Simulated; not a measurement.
Species: Hs2+. Configuration: [Rn] 5f14 6d5 7s1.

All-electron calculation, scalar-relativistic Kohn-Sham, r2SCAN, spin-unpolarised, spherical densities, finite nucleus; meta-GGA in the generalised Kohn-Sham scheme; Fermi nuclear charge, rms radius 5.97 fm (estimated from 0.836 A^(1/3) + 0.57 fm). Program: a radial shooting solver on a logarithmic mesh with Libxc functionals.

Energy parts (hartree):
total: -42529.4316
kinetic: 54627.1881
electron-nucleus: -111782.6518
Hartree: 15261.4615
exchange-correlation: -635.4293

Orbitals (lengths in bohr, moments of r in powers of bohr; r(max) is where P^2 peaks):
orbital,occ.,eigenvalue (hartree),<r^2>,r(max),<r^4>,<r>
1s,2,-6406.174,0.0001598,0.005801,7.846e-08,0.01051
2s,2,-1283.117,0.002333,0.03681,9.792e-06,0.04407
2p,6,-988.6612,0.002341,0.03346,0.00001108,0.04358
3s,2,-341.3800,0.01509,0.1059,0.0003462,0.1146
3p,6,-262.1762,0.01763,0.1132,0.0004874,0.1231
3d,10,-210.1177,0.01499,0.09364,0.0003899,0.1133
4s,2,-96.13749,0.06765,0.2348,0.006515,0.2448
4p,6,-70.41412,0.08376,0.2595,0.01015,0.2716
4d,10,-50.49265,0.09044,0.2621,0.01239,0.2806
4f,14,-31.45831,0.08291,0.2222,0.01165,0.2679
5s,2,-24.40325,0.2674,0.4718,0.09920,0.4891
5p,6,-16.01069,0.3529,0.5351,0.1756,0.5609
5d,10,-8.88694,0.4599,0.5902,0.3124,0.6370
6s,2,-4.62485,1.179,0.9554,1.972,1.028
6p,6,-2.48706,1.863,1.160,5.098,1.289
5f,14,-2.32532,0.7521,0.6683,1.002,0.7999
7s,1,-0.87276,6.909,2.234,69.04,2.489
6d,5,-0.84984,4.055,1.550,27.06,1.879
7p,0,-0.49415,12.76,2.997,239.0,3.377

The highest occupied level is 6d at -23.125 eV. Summed over all electrons, <r^2> = 61.51 bohr^2, which gives a Langevin (diamagnetic) susceptibility term of -48.7 x 10^-6 cm^3/mol.

The calculation behind this took 0.15 s on one thread (processor not recorded).
